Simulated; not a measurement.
Values are calculated unless marked as measured or tabulated.
Species: Sb+. Configuration: [Kr] 4d10 5s2 5p2. Code: a radial shooting solver on a logarithmic mesh with Libxc functionals. Model: non-relativistic Kohn-Sham, BLYP, spin-polarised, spherical densities, point nucleus; open shells are filled with parallel spins first (spin-orbit coupling, left out, can overturn this in heavy ions); relativity is left out, which matters for an element this heavy.

Unscreened Slater integrals over Kohn-Sham orbitals (cm^-1). They are taken over the spin-up orbitals. Empty in this configuration: 5d.

\begin{tabular}{lr}
integral & value \\ \hline
F0(5p,5p) & 73967 \\
F2(5p,5p) & 39728 \\
F0(5p,5s) & 80012 \\
G1(5p,5s) & 53248 \\
F0(5p,4d) & 93341 \\
F2(5p,4d) & 23994 \\
G1(5p,4d) & 7663.5 \\
G3(5p,4d) & 6912.1 \\
F0(5p,4p) & 94727 \\
F2(5p,4p) & 19970 \\
G0(5p,4p) & 3730.9 \\
G2(5p,4p) & 4747.8 \\
F0(5p,5d) & 51570 \\
F2(5p,5d) & 22051 \\
G1(5p,5d) & 23305 \\
G3(5p,5d) & 14247 \\
F0(5s,5s) & 88246 \\
F0(5s,4d) & 108830 \\
G2(5s,4d) & 12528 \\
F0(5s,4p) & 110970 \\
G1(5s,4p) & 6919.6 \\
F0(5s,5d) & 53161 \\
G2(5s,5d) & 12726 \\
F0(4d,4d) & 194200 \\
F2(4d,4d) & 97649 \\
F4(4d,4d) & 64427 \\
F0(4d,4p) & 209220 \\
F2(4d,4p) & 105840 \\
G1(4d,4p) & 134720 \\
G3(4d,4p) & 83157 \\
F0(4d,5d) & 56260 \\
F2(4d,5d) & 7500.7 \\
F4(4d,5d) & 2731.3 \\
G0(4d,5d) & 1650.8 \\
G2(4d,5d) & 1866.8 \\
G4(4d,5d) & 1474.7 \\
F0(4p,4p) & 228080 \\
F2(4p,4p) & 119730 \\
F0(4p,5d) & 56666 \\
F2(4p,5d) & 6152.9 \\
G1(4p,5d) & 2247.3 \\
G3(4p,5d) & 1648.4 \\
F0(5d,5d) & 42501 \\
F2(5d,5d) & 21971 \\
F4(5d,5d) & 14331 \\
\end{tabular}

Derived for the open shells (J is the average intra-shell exchange parameter used in DFT+U). 5p: J = F2/5 = 7946 cm^-1.

Timing: the run behind this took 0.21 s of wall time on one thread (processor not recorded).
